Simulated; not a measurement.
The same ligand exchange along the group Mg, Zn, Cd.

Computed with an electronic-structure code on PBE0-D4/def2-TZVP structures; ΔE is electronic, products minus reactants. CCSD(T)/CBS adds triple-zeta CCSD(T) − MP2 to the extrapolated MP2 energy (def2 sets, frozen cores). This one scheme is used for every species. DFT in def2-TZVPP. def2 core potentials past Kr. For Cd, Mg outer-core shells are correlated without core-valence functions, which leaves a few kJ/mol of doubt a bond. Scalar relativity is left out up to krypton. One conformer a species, not always the lowest.

| reaction | CCSD(T)/CBS(def2) (kJ/mol) |
| --- | --- |
| `C[CH2][Mg][F]` + NH₃ → `C[CH2][Mg][NH2]` + H–F | ? |
| `C[CH2][Zn][F]` + NH₃ → `C[CH2][Zn][NH2]` + H–F | 71 |
| `C[CH2][Cd][F]` + NH₃ → `C[CH2][Cd][NH2]` + H–F | 64 |

Fill in the missing values. (Best estimate.)

The program gave: `C[CH2][Mg][F]` + NH₃ → `C[CH2][Mg][NH2]` + H–F: +125.8 kJ/mol.

Largest T1 diagnostic: 0.015, for `C[CH2][Zn][F]`.

Wall times of runs on species here: PBE0-D4/def2-TZVP vibrational analysis (8 runs), 1.2 s to 2.7 min each. They ran on 2 to 4 threads of various AMD EPYC, Arm Neoverse and Intel Xeon processors (where recorded). Some shared hosts; development build.
